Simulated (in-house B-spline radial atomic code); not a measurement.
How numerical settings move a run on Es+, [Rn] 5f11 7s1. Computed with an all-electron radial atomic-structure program (B-spline basis): Dirac-Kohn-Sham BLYP, spherical fractional occupations, Fermi nucleus of rms radius 5.85048 fm.

Command:
```bash
python run_scf.py task.json out
```
Settings of the sound reference run:
```
Z                99
electrons        98
configuration    [Rn] 5f11 7s1
hamiltonian      dirac
method           b88,lyp
spin_polarised   False
nucleus          fermi
rms_radius       5.850477
mass_number      252
atomic_mass      252.083
speed_of_light   137.036
knot_spacing     0.22
spline_order     8
gauss_points     12
box_radius       35.29
max_iterations   70
damping          0.5
damped_steps     3
diis_vectors     10
tolerance        1e-08
start            Thomas-Fermi
```

Cost of the run: 2.6 s on 1 thread of Arm Neoverse N1, with other jobs on the host.

It converges in 10 iterations to -33970.771456 hartree, with 7s1/2 at -9.52375 eV. The other runs change the listed settings, some to values that make no sense; their results aren't properties of the atom or ion. Radii are in bohr (the nuclear one in fm), a minus after a letter asks for a j subshell, and «unchanged» means within 1e-8 hartree. The run stops when the residual is below 10 × tolerance × max(1, Z/10), or a noise floor if that is larger, and the energy moves by less than 1e-8 × √|E| hartree; so very loose and very tight tolerances often act alike.

```tsv
changed settings	outcome
method = r2scan	stopped with error: meta-GGAs are not served with the Dirac Hamiltonian
box_radius = 141.16	converged in 10 iterations, energy unchanged
spline_order = 6, first_knot = 0.0303, max_iterations = 100, damping = 0	converged in 13 iterations, energy +9.91e+02 hartree from the reference, 7s1/2 level +9.1e-02 eV
electrons = 99, configuration = [Rn] 5f11 7s1 1f1, max_iterations = 60	stopped with error: there is no 1f shell
damping = 0.8	converged in 10 iterations, energy unchanged, 7s1/2 level -1.5e-05 eV
box_radius = 10.59	converged in 10 iterations, energy +8.63e-05 hartree from the reference, 7s1/2 level +6.7e-03 eV (the program warns: 7s1/2 reaches the box edge; 5f7/2 reaches the box edge)
damping = 0.95	converged in 11 iterations, energy unchanged, 7s1/2 level +7.4e-06 eV
box_radius = 17.64, max_iterations = 60, start = bare nucleus	converged in 13 iterations, energy unchanged, 7s1/2 level -7.2e-06 eV
damping = 0	converged in 12 iterations, energy unchanged, 7s1/2 level +1.8e-06 eV
start = bare nucleus	converged in 13 iterations, energy unchanged, 7s1/2 level -7.8e-06 eV
box_radius = 2.12	converged in 9 iterations, energy +1.39e+01 hartree from the reference, 7s1/2 level +1.5e+02 eV (the program warns: 7s1/2 has a positive eigenvalue: unbound, held by the box; 6p1/2 has a positive eigenvalue: unbound, held by the box)
box_radius = 7.06	converged in 10 iterations, energy +8.41e-03 hartree from the reference, 7s1/2 level +3.9e-01 eV (the program warns: 7s1/2 reaches the box edge; 6p1/2 reaches the box edge)
box_radius = 1.41	converged in 9 iterations, energy +9.85e+01 hartree from the reference, 7s1/2 level +6.5e+02 eV (the program warns: 7s1/2 has a positive eigenvalue: unbound, held by the box; 5d3/2 has a positive eigenvalue: unbound, held by the box)
box_radius = 5.29	converged in 10 iterations, energy +7.37e-02 hartree from the reference, 7s1/2 level +2.5e+00 eV (the program warns: 7s1/2 reaches the box edge; 6s1/2 reaches the box edge)
```

Problem. What happens with max_iterations = 2, damping = 0.95, diis_vectors = 0?

Solution. Not converged after 2 iterations, last residual 2.2e-01, last energy +3.76e-01 hartree from the reference.

Problem. What happens with box_radius = 17.64?

Solution. Converged in 10 iterations, energy unchanged, 7s1/2 level +6.7e-07 eV.

Problem. What happens with damping = 0.2?

Solution. Converged in 10 iterations, energy unchanged, 7s1/2 level +6.0e-06 eV.

Problem. What happens with spline_order = 4, max_iterations = 50, damping = 0.8, damped_steps = 1, start = bare nucleus?

Solution. Converged in 13 iterations, energy +3.40e-02 hartree from the reference, 7s1/2 level +7.0e-04 eV.
